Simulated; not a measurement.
Calculated with an electronic-structure code (gas phase, PBE0-D4/def2-TZVP geometries, no zero-point term in ΔE). CCSD(T)/CBS is the MP2 limit (def2-TZVPP, def2-QZVPP) plus CCSD(T) − MP2 in def2-TZVPP, frozen cores. DFT in def2-TZVPP. For Se outer-core shells are correlated without core-valence functions, which leaves a few kJ/mol of doubt a bond. Scalar relativity is left out up to krypton. One conformer a species, not always the lowest.

Consider the formal exchange of groups at a B–Si bond: `[SiH3]B(Cl)[SeH]` + `CCC(C)(C)C` → `CB(Cl)[SeH]` + `CC(C)(C)C[SiH3]`.

(1) Is it downhill or uphill in electronic energy at CCSD(T)/CBS, and by how much? (Best estimate.)

(2) What do these levels give: ωB97X-V, B2PLYP, PBE, r2SCAN, HF/def2-TZVPP, MP2/def2-QZVPP? (Estimate.)

Largest T1 diagnostic among the species: 0.013.

Results:

(1) The calculation gave: Downhill: ΔE = -52.0 kJ/mol.

(2) Computed: ωB97X-V -53.6, B2PLYP -53.5, PBE -46.3, r2SCAN -54.1, HF/def2-TZVPP -56.3, MP2/def2-QZVPP -58.2 kJ/mol.

From PBE to PBE0 (25 % exact exchange), in def2-TZVPP and without D4, ΔE moves by −3.5 kJ/mol.

Wall-clock time of a run on species here: PBE0-D4/def2-TZVP vibrational analysis, 99 s. It ran on 4 threads of Arm Neoverse V1. Shared host; development build.
